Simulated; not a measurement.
Coupled-cluster diagnostics for CoSi₃.

Geometry of the doublet (PBE-D4/def2-SVP):

```xyz
4

Co   -0.8377    1.2713    1.0978
Si   -1.0168   -0.0909   -0.6534
Si    0.9804    0.1369    0.6905
Si    0.8741   -1.3173   -1.1349
```

Correlated methods freeze 20 core orbitals; core or outer-core shells of Co are correlated, in sets that lack core-valence functions. In CCSD on the charge 0 doublet the largest single amplitude is 0.38, so its Hartree–Fock determinant may place the open shell otherwise than the density functionals do. No other spin state of charge 0 was run. The geometry of the doublet was relaxed on an unsound state (⟨S²⟩ 1.76, where a pure state has 0.75). Another isomer (doublet) lies 0.02 eV lower at PBE0-D4/def2-TZVP; other spin states weren't run for this one.

Q: Estimate the CCSD(T) correlation energy, the shares of MP2 and (T), T1 and the reference's ⟨S²⟩ for: charge 0, doublet, own geometry in def2-TZVP; and the rough time on 4 threads of Arm Neoverse V1 on a shared host.

A: 
| state | basis | correlation (eV) | MP2 share (%) | (T) share (%) | T1 | ⟨S²⟩ (pure) | wall time | remarks |
| --- | --- | --- | --- | --- | --- | --- | --- | --- |
| charge 0, doublet, own geometry | def2-TZVP | -24.543 | 98.1 | 5.9 | 0.071 | 1.86 (0.75) | 3.5 min | large T1 (0.071), spin-contaminated (⟨S²⟩ 1.86) |
Customary marks for T1 are 0.02 (closed shells), 0.045 (open shells) and about 0.05 (3d metals). T1 exceeds 0.02 in 1 of 1 rows and 0.045 in 1; the higher it lies, the less the single-reference result can be trusted.
